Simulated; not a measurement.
`COB(O)S` and `C[O][In]([OH])[SH]` differ in one element.

PBE0-D4/def2-TZVP geometries, multiplicity 1. Each molecule was computed in one conformer, which needn't be the lowest.

Elements past krypton have def2 core potentials.

| property | `COB(O)S` |
| --- | --- |
| HOMO energy (PBE0/def2-TZVPP) / eV | -7.55 |
| HOMO energy (PBE/def2-TZVPP) / eV | -6.28 |
| HOMO–LUMO gap (B3LYP/def2-TZVPP) / eV | 7.65 |
| LUMO energy (PBE0/def2-TZVPP) / eV | 0.68 |
| LUMO energy (ωB97M-V/def2-TZVPP) / eV | 2.17 |
| HOMO–LUMO gap (PBE/def2-TZVPP) / eV | 6.05 |

Problem. Give the same properties after the change, and the shifts. (An estimate is asked.)

Solution. The program gave:
```json
{"property": "HOMO energy (PBE0/def2-TZVPP) / eV", "`C[O][In]([OH])[SH]`": "-7.57", "shift": "-0.02"}
{"property": "HOMO energy (PBE/def2-TZVPP) / eV", "`C[O][In]([OH])[SH]`": "-6.09", "shift": "0.19"}
{"property": "HOMO–LUMO gap (B3LYP/def2-TZVPP) / eV", "`C[O][In]([OH])[SH]`": "5.24", "shift": "-2.41"}
{"property": "LUMO energy (PBE0/def2-TZVPP) / eV", "`C[O][In]([OH])[SH]`": "-1.77", "shift": "-2.45"}
{"property": "LUMO energy (ωB97M-V/def2-TZVPP) / eV", "`C[O][In]([OH])[SH]`": "0.09", "shift": "-2.08"}
{"property": "HOMO–LUMO gap (PBE/def2-TZVPP) / eV", "`C[O][In]([OH])[SH]`": "3.43", "shift": "-2.62"}
```

B3LYP here is the variant with VWN-RPA as its local correlation; programs differ in this.

Positive LUMOs are unbound, so they and the gaps depend on the basis.

Wall times of runs on species here (10 atoms): PBE0-D4/def2-TZVPP single point (2 runs), 4.3 to 4.9 s each on 2 threads; wB97M-V/def2-TZVPP single point (2 runs), 17 to 18 s each on 2 threads; PBE0-D4/def2-TZVP relaxation (2 runs), 52 s to 2.2 min each on one NVIDIA H100 GPU, with 2 threads. The processor was AMD EPYC 7R13. The hosts and some GPUs were shared, so the times are rough. The program was a development build.
